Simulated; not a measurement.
Two members of one family (Oligo(dimethylsilane)), computed with an electronic-structure code in the gas phase. A negative affinity means that the extra electron isn't bound at that geometry and level; within about 0.2 eV of zero the sign isn't settled. Binding counts from free atoms in the multiplicity of their measured ground term, without zero-point energy. Sets without diffuse functions give affinities that are too small. A dash marks a value that wasn't run or was left out as unsound. The structures are stationary points that may keep the symmetry of their start. Remarks come from the PBE and PBE0 runs and from stability tests at other levels; not every state was tested. A HOMO above zero means that the electron is unbound at that level and held by the basis, or that self-interaction error raises the level; the energy of removing that electron tells which. HOMO above LUMO (over both spins in singlets and doublets, within one spin in higher multiplets; at PBE or PBE0), or a gap under 0.15 eV within one spin, warns that the state may not be the lowest or that an electron is smeared out.

First: C[Si](C)(C)[Si](C)(C)[Si](C)(C)[Si](C)(C)[Si](C)(C)C (singlet, charge 0, PBE-D4/def2-SVP geometry).

Cartesian coordinates in Å:
```
C -2.278 3.328 3.249
Si -2.440 1.991 1.904
C -3.615 2.621 0.546
C -3.172 0.418 2.684
Si -0.308 1.517 1.012
C 0.716 0.624 2.354
C 0.565 3.155 0.557
Si -0.535 0.234 -0.956
C -1.167 1.402 -2.333
C -1.816 -1.164 -0.716
Si 1.539 -0.659 -1.649
C 1.509 -0.865 -3.552
C 2.956 0.542 -1.200
Si 1.957 -2.786 -0.717
C 0.747 -4.048 -1.466
C 3.735 -3.303 -1.163
C 1.768 -2.799 1.174
H -3.265 3.561 3.701
H -1.865 4.269 2.831
H -1.601 2.995 4.063
H -3.199 3.512 0.033
H -4.599 2.905 0.976
H -3.793 1.839 -0.221
H -3.288 -0.388 1.932
H -4.172 0.623 3.123
H -2.519 0.034 3.494
H 0.239 -0.329 2.659
H 1.739 0.388 1.994
H 0.810 1.262 3.257
H 0.670 3.805 1.449
H 1.579 2.969 0.146
H -0.014 3.715 -0.207
H -0.441 2.219 -2.522
H -1.310 0.848 -3.284
H -2.136 1.865 -2.055
H -2.820 -0.744 -0.500
H -1.535 -1.827 0.126
H -1.898 -1.789 -1.629
H 1.343 0.110 -4.054
H 2.467 -1.283 -3.923
H 0.694 -1.551 -3.865
H 3.931 0.151 -1.558
H 2.797 1.538 -1.664
H 3.028 0.688 -0.102
H 0.959 -5.069 -1.084
H 0.830 -4.076 -2.572
H -0.303 -3.801 -1.211
H 3.880 -3.325 -2.264
H 4.477 -2.594 -0.739
H 3.967 -4.315 -0.769
H 0.738 -2.522 1.475
H 2.463 -2.084 1.658
H 1.984 -3.810 1.579
```

```tsv
level	HOMO (eV)	LUMO (eV)	gap (eV)	vertical IE (eV)	vertical EA (eV)	vertical triplet (eV)	binding per atom (eV)
PBE-D4/def2-SVP	-5.12	-0.47	4.64	–	–	–	4.00
PBE-D4/def2-TZVP	-5.19	-0.77	4.42	7.12	-0.77	4.19	3.98
r2SCAN-D4/def2-TZVP	-5.37	-0.58	4.79	–	–	–	3.95
PBE0-D4/def2-SVP	-6.16	0.24	6.40	–	–	–	3.97
PBE0-D4/def2-TZVP	-6.18	-0.01	6.17	7.44	-1.02	4.60	3.95
```

Remarks: HOMO above zero (-1 doublet), gap within one spin near zero at PBE or PBE0 (-1 doublet).

Second: C[Si](C)(C)[Si](C)(C)[Si](C)(C)[Si](C)(C)[Si](C)(C)[Si](C)(C)C (singlet, charge 0, PBE-D4/def2-SVP geometry).

```xyz
62

C     0.959    3.886   -4.027
Si    1.474    2.154   -3.431
C     0.260    0.877   -4.144
C     3.224    1.784   -4.077
Si    1.460    2.151   -1.073
C     2.872    3.298   -0.481
C    -0.198    2.873   -0.461
Si    1.845   -0.002   -0.181
C     2.772    0.175    1.481
C     2.983   -0.983   -1.366
Si   -0.103   -1.294    0.171
C    -1.148   -1.425   -1.422
C     0.528   -3.049    0.607
Si   -1.523   -0.511    1.894
C    -2.871    0.630    1.165
C    -0.580    0.439    3.256
Si   -2.645   -2.347    2.865
C    -3.479   -3.382    1.504
C    -3.989   -1.691    4.041
C    -1.456   -3.445    3.863
H    -0.064    4.142   -3.683
H     0.967    3.945   -5.137
H     1.650    4.665   -3.643
H     0.262    0.913   -5.254
H     0.530   -0.155   -3.837
H    -0.776    1.068   -3.800
H     3.959    2.516   -3.683
H     3.253    1.838   -5.186
H     3.561    0.771   -3.777
H     2.743    4.325   -0.882
H     3.860    2.922   -0.819
H     2.895    3.363    0.626
H    -0.324    3.917   -0.817
H    -0.257    2.878    0.647
H    -1.053    2.278   -0.844
H     2.961   -0.820    1.940
H     3.754    0.670    1.327
H     2.195    0.780    2.209
H     3.242   -1.971   -0.933
H     2.492   -1.159   -2.345
H     3.929   -0.434   -1.552
H    -1.510   -0.429   -1.748
H    -0.558   -1.861   -2.256
H    -2.033   -2.074   -1.255
H     1.119   -3.044    1.546
H     1.178   -3.442   -0.202
H    -0.315   -3.759    0.740
H    -3.441    0.111    0.367
H    -3.590    0.928    1.956
H    -2.439    1.554    0.733
H     0.230   -0.180    3.693
H    -1.268    0.731    4.077
H    -0.121    1.365    2.852
H    -4.184   -2.764    0.908
H    -2.734   -3.812    0.804
H    -4.056   -4.225    1.943
H    -4.723   -1.058    3.502
H    -3.545   -1.075    4.852
H    -4.545   -2.527    4.517
H    -2.007   -4.280    4.346
H    -0.956   -2.863    4.664
H    -0.666   -3.884    3.220
```

**Question.** What does the change do? Estimate second minus first.

**Answer.** 
```csv
level,Δ HOMO (eV),Δ LUMO (eV),Δ gap (eV),Δ vertical IE (eV),Δ vertical EA (eV),Δ vertical triplet (eV),Δ binding per atom (eV)
PBE-D4/def2-SVP,-0.04,-0.07,-0.03,–,–,–,0.00
PBE-D4/def2-TZVP,-0.04,-0.07,-0.03,-0.09,0.16,0.01,0.00
r2SCAN-D4/def2-TZVP,-0.04,-0.08,-0.04,–,–,–,0.00
PBE0-D4/def2-SVP,-0.03,-0.07,-0.04,–,–,–,0.00
PBE0-D4/def2-TZVP,-0.03,-0.07,-0.04,-0.03,0.13,0.04,0.00
```

Remarks: HOMO above zero (-1 doublet), gap within one spin near zero at PBE or PBE0 (-1 doublet).

Wall time of the runs with 53 to 62 atoms in the input: PBE-D4/def2-SVP single point (2 runs), 4.2 to 5 s each; PBE0-D4/def2-SVP single point (2 runs), 4.6 to 4.7 s each; r2SCAN-D4/def2-TZVP single point (2 runs), 9 to 9.5 s each; PBE-D4/def2-TZVP single point (8 runs), 6.5 to 20 s each; PBE0-D4/def2-TZVP single point (8 runs), 6 to 27 s each; PBE-D4/def2-SVP relaxation (2 runs), 21 to 28 s each. They ran on one NVIDIA H100 GPU, with 2 threads of AMD EPYC 7R13. Launch command: `dft run in.yaml --threads 2 --pin off --events-out ev --progress --plain --max-ram 32768MiB --backend cuda --devices 0, --max-vram 18GiB`. Each time covers all that its run computed. The hosts and some GPUs were shared, so the times are rough. The program was a development build.
